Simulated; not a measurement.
The numbers below are computed, except where a source is named.
Np V, 89 electrons, occupied as [Hg] 5f(up 2, down 2) 6p(up 3, down 2) (spins set by hand, not the high-spin state). Code: a radial shooting solver on a logarithmic mesh with Libxc functionals. Model: scalar-relativistic Kohn-Sham, PBE, spin-polarised, spherical densities, finite nucleus; Fermi nuclear charge, rms radius 5.7436 fm.

Normalised radial functions P(r) = r R(r), r in bohr:

r,6p up,5f up,5f down
0.002004,0.0071,0.0000,0.0000
0.002333,0.0090,0.0000,0.0000
0.002694,0.0113,0.0000,0.0000
0.003112,0.0141,0.0000,0.0000
0.003622,0.0178,0.0000,0.0000
0.004183,0.0221,0.0000,0.0000
0.004831,0.0275,0.0000,0.0000
0.00558,0.0339,0.0000,0.0000
0.006496,0.0422,0.0000,0.0000
0.007502,0.0516,0.0000,0.0000
0.008664,0.0627,0.0001,0.0001
0.01001,0.0754,0.0001,0.0001
0.01165,0.0907,0.0002,0.0002
0.01345,0.1065,0.0004,0.0004
0.01554,0.1232,0.0006,0.0006
0.01794,0.1398,0.0011,0.0011
0.02089,0.1557,0.0018,0.0018
0.02412,0.1671,0.0029,0.0029
0.02786,0.1723,0.0047,0.0048
0.03243,0.1679,0.0078,0.0078
0.03745,0.1511,0.0123,0.0124
0.04326,0.1192,0.0192,0.0193
0.04996,0.0711,0.0294,0.0297
0.05816,0.0040,0.0454,0.0457
0.06716,-0.0697,0.0669,0.0674
0.07757,-0.1438,0.0963,0.0970
0.08958,-0.2046,0.1350,0.1360
0.1043,-0.2364,0.1867,0.1881
0.1204,-0.2206,0.2450,0.2468
0.1391,-0.1518,0.3092,0.3115
0.1619,-0.0275,0.3765,0.3792
0.187,0.1167,0.4299,0.4330
0.216,0.2491,0.4610,0.4643
0.2494,0.3265,0.4567,0.4599
0.2904,0.3090,0.4012,0.4039
0.3353,0.1862,0.2939,0.2957
0.3873,-0.0172,0.1347,0.1353
0.4473,-0.2462,-0.0658,-0.0667
0.5207,-0.4350,-0.3015,-0.3041
0.6013,-0.4944,-0.5217,-0.5258
0.6945,-0.4010,-0.7120,-0.7173
0.802,-0.1661,-0.8499,-0.8558
0.9337,0.1748,-0.9252,-0.9305
1.078,0.5035,-0.9293,-0.9329
1.245,0.7622,-0.8774,-0.8780
1.45,0.9058,-0.7767,-0.7740
1.674,0.9052,-0.6533,-0.6485
1.934,0.7930,-0.5178,-0.5125
2.233,0.6140,-0.3843,-0.3801
2.6,0.4103,-0.2594,-0.2570
3.002,0.2458,-0.1647,-0.1637
3.467,0.1280,-0.0950,-0.0948
4.004,0.0567,-0.0487,-0.0489
4.662,0.0196,-0.0207,-0.0209
5.384,0.0058,-0.0078,-0.0080

6p up: eigenvalue -59.034 eV, 4 radial nodes at r = 0.0586, 0.167, 0.383, 0.866 bohr, <r> = 1.71 bohr, 90 % of the charge inside 2.43 bohr. 5f up: eigenvalue -40.049 eV, 1 radial node at r = 0.428 bohr, <r> = 1.30 bohr, 90 % of the charge inside 2.05 bohr. 5f down: eigenvalue -39.572 eV, 1 radial node at r = 0.428 bohr, <r> = 1.30 bohr, 90 % of the charge inside 2.04 bohr.

Time and hardware: the calculation behind this took 0.36 s of wall time on one thread (processor not recorded).
